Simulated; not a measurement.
All-electron atom: the antimony ion Sb2+ in [Kr] 4d10 5s2 5d1 (not the ground configuration). All-electron calculation, Dirac Kohn-Sham, LDA (Slater exchange, Perdew-Wang correlation), spin-unpolarised, spherical densities, finite nucleus; open shells fill j = l - 1/2 first; Fermi nuclear charge, rms radius 4.6802 fm. Program: a radial shooting solver on a logarithmic mesh with Libxc functionals.

Normalised radial functions P(r) = r R(r) (large component), r in bohr:

r	4p3/2
0.0009812	0.0007
0.001319	0.0013
0.001788	0.0023
0.002404	0.0040
0.003232	0.0070
0.00438	0.0123
0.005889	0.0212
0.007917	0.0361
0.01073	0.0609
0.01443	0.0990
0.0194	0.1555
0.02629	0.2355
0.03534	0.3298
0.04751	0.4193
0.06439	0.4581
0.08658	0.3752
0.1164	0.1178
0.1578	-0.2923
0.2121	-0.6361
0.2852	-0.6244
0.3865	-0.0824
0.5196	0.7056
0.6986	1.2063
0.9467	1.1065
1.273	0.6504
1.711	0.2475
2.319	0.0543
3.118	0.0065
4.192	0.0003
5.682	0.0000
7.639	0.0000
10.27	0.0000

4p3/2: eigenvalue -120.35 eV, 2 radial nodes at r = 0.128, 0.399 bohr, <r> = 0.861 bohr, 90 % of the charge inside 1.27 bohr.

Run time: the calculation behind this needed 0.17 s of wall time on one thread (processor not recorded).
